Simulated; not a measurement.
Series: H-ended Si [110] rods of face-fused adamantane cages. Isolated molecules, 0 K electronic values unless said otherwise. Each species was relaxed from one start; no search for lower structures was made at this level.

These are PBE0-D3(BJ)/def2-SVP // PBE-D3(BJ)/def2-SVP run with values and carry that method's errors. All candidates: neutral, multiplicity 1.

```json
{
  "HOMO": "-6.63 eV",
  "dipole_moment": "0.00 D",
  "vertical ionisation energy (Delta-SCF)": "7.50 eV"
}
```

Task: Identify which member has these values.
A) Si30H36 rod of 6 cages
B) Si10H16 rod of 1 cage
C) Si14H20 rod of 2 cages
D) Si22H28 rod of 4 cages

Result: A, Si30H36 rod of 6 cages. The others give Si10H16 rod of 1 cage: -7.86 eV, 0.00 D, 9.14 eV; Si22H28 rod of 4 cages: -6.91 eV, 0.00 D, 7.89 eV; Si14H20 rod of 2 cages: -7.34 eV, 0.00 D, 8.49 eV
